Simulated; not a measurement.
Input (PBE/def2-TZVP):

Input:
```yaml
crystal:
  periodic: [false, false, false]
  atoms:
    - {symbol: Pb, position_ang: [-0.00000000, -0.00000000, -1.11148383]}
    - {symbol: I, position_ang: [0.00000000, 0.00000000, 1.71965423]}
basis:
  gaussian:
    orbitals: def2-TZVP
hamiltonian:
  xc: {name: PBE}
magnetization: {spin_polarized: true, initial_magnetization: 1}
relax: {f_tol: 0.003, max_steps: 100}
```

End of the output:

```
integrals: 0.03 GiB planned
749 factors; their error is unknown
mean field: 0.29 GiB planned
mean field evaluation 1: about -13350.6066 eV, gradient 8.2e0 eV
mean field evaluation 2: about -13342.7807 eV, gradient 3.3e1 eV
mean field evaluation 4: about -13351.1313 eV, gradient 2.9e0 eV
mean field evaluation 8: about -13351.1732 eV, gradient 6.0e-2 eV
mean field evaluation 16: about -13351.1732 eV, gradient 1.0e-5 eV
mean field evaluation 32: about -13344.7861 eV, gradient 1.5e1 eV
mean field evaluation 64: about -13347.9236 eV, gradient 4.9e0 eV
mean field -13351.17320269 eV, -490.6465654487 hartree, gradient 9.2e-6 eV, S^2 0.752656; 5 other end points of the search recorded, 0 dependent functions left out
the calculation of the forces begins
reference -13351.17323539 eV, -490.6465666502 hartree; 24, 23 occupied and 76, 77 virtual orbitals, 749 factors
relax step   1: F+E_penalty+E_count = -13351.17320269 eV  Δ(F+E_penalty+E_count) = +0.000e0 eV  max|allowed force component| = 8.792e-2 eV/Å  Δτ_max = 0.0000 Å  (164 SCF iters, accepted)
these checks for a lower state are left out or cut short: starts, cluster_reference, orbital_swaps, neighbouring_geometries, increment
integrals: 0.03 GiB planned
749 factors; their error is unknown
mean field: 0.29 GiB planned
mean field -13351.17373269 eV, -490.6465849256 hartree, gradient 2.4e-5 eV, S^2 0.752614; 0 other end points of the search recorded, 0 dependent functions left out
the calculation of the forces begins
reference -13351.17376535 eV, -490.6465861261 hartree; 24, 23 occupied and 76, 77 virtual orbitals, 749 factors
relax step   2: F+E_penalty+E_count = -13351.17373269 eV  Δ(F+E_penalty+E_count) = -5.300e-4 eV  max|allowed force component| = 6.282e-3 eV/Å  Δτ_max = 0.0064 Å  (32 SCF iters, accepted)
these checks for a lower state are left out or cut short: starts, cluster_reference, orbital_swaps, neighbouring_geometries, increment
integrals: 0.03 GiB planned
749 factors; their error is unknown
mean field: 0.29 GiB planned
mean field -13351.17373532 eV, -490.6465850224 hartree, gradient 3.3e-5 eV, S^2 0.752616; 0 other end points of the search recorded, 0 dependent functions left out
the calculation of the forces begins
reference -13351.17376799 eV, -490.6465862230 hartree; 24, 23 occupied and 76, 77 virtual orbitals, 749 factors
relax step   3: F+E_penalty+E_count = -13351.17373532 eV  Δ(F+E_penalty+E_count) = -2.634e-6 eV  max|allowed force component| = 1.380e-4 eV/Å  Δτ_max = 0.0004 Å  (22 SCF iters, accepted)
integrals: 0.03 GiB planned
749 factors; their error is unknown
mean field: 0.29 GiB planned
mean field evaluation 96: about -13351.1737 eV, gradient 5.2e-5 eV
mean field evaluation 128: about -13351.0544 eV, gradient 2.4e0 eV
mean field -13351.17373532 eV, -490.6465850224 hartree, gradient 3.3e-5 eV, S^2 0.752616; 5 other end points of the search recorded, 0 dependent functions left out
the calculation of the forces begins
reference -13351.17376799 eV, -490.6465862230 hartree; 24, 23 occupied and 76, 77 virtual orbitals, 749 factors
Total energy: -13351.17376799 eV, -490.6465862230 hartree
Atom 0 at    -0.000000     0.000000    -1.105482 Å, force    -0.000000     0.000000     0.000138 eV/Å
Atom 1 at     0.000000    -0.000000     1.713652 Å, force    -0.000000    -0.000000    -0.000138 eV/Å
Dipole moment:    -0.000000    -0.000000    -0.602296 e Å
```
